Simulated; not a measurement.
All-electron atom: In4+ in [Kr] 4d9. Calculated with a radial shooting solver on a logarithmic mesh with Libxc functionals: Dirac Kohn-Sham, PBE, spin-unpolarised, spherical densities, point nucleus; open shells are shared between the two j in proportion to 2j + 1.

Normalised radial functions P(r) = r R(r) (large component), r in bohr:

r,4p1/2,4p3/2,4d3/2
0.001511,0.0038,0.0014,0.0000
0.002236,0.0065,0.0030,0.0000
0.003309,0.0115,0.0063,0.0001
0.004897,0.0208,0.0131,0.0002
0.007247,0.0378,0.0268,0.0006
0.01064,0.0680,0.0525,0.0016
0.01575,0.1209,0.0999,0.0045
0.0233,0.2047,0.1786,0.0125
0.03449,0.3171,0.2897,0.0331
0.05104,0.4207,0.4020,0.0812
0.07554,0.4147,0.4201,0.1794
0.1118,0.1616,0.2012,0.3385
0.1654,-0.3317,-0.2762,0.5048
0.2448,-0.6683,-0.6507,0.5071
0.3624,-0.2766,-0.3344,0.1451
0.532,0.6774,0.5934,-0.4976
0.7873,1.2167,1.1923,-0.9907
1.165,0.8411,0.8760,-0.9299
1.724,0.2714,0.3017,-0.5096
2.552,0.0358,0.0433,-0.1537
3.777,0.0013,0.0018,-0.0196

4p1/2: eigenvalue -130.62 eV, 2 radial nodes at r = 0.129, 0.409 bohr, <r> = 0.893 bohr, 90 % of the charge inside 1.31 bohr. 4p3/2: eigenvalue -123.85 eV, 2 radial nodes at r = 0.134, 0.422 bohr, <r> = 0.921 bohr, 90 % of the charge inside 1.35 bohr. 4d3/2: eigenvalue -65.664 eV, 1 radial node at r = 0.399 bohr, <r> = 1.10 bohr, 90 % of the charge inside 1.69 bohr.

Timing: the calculation behind this took 0.11 s of wall time on one thread (processor not recorded).
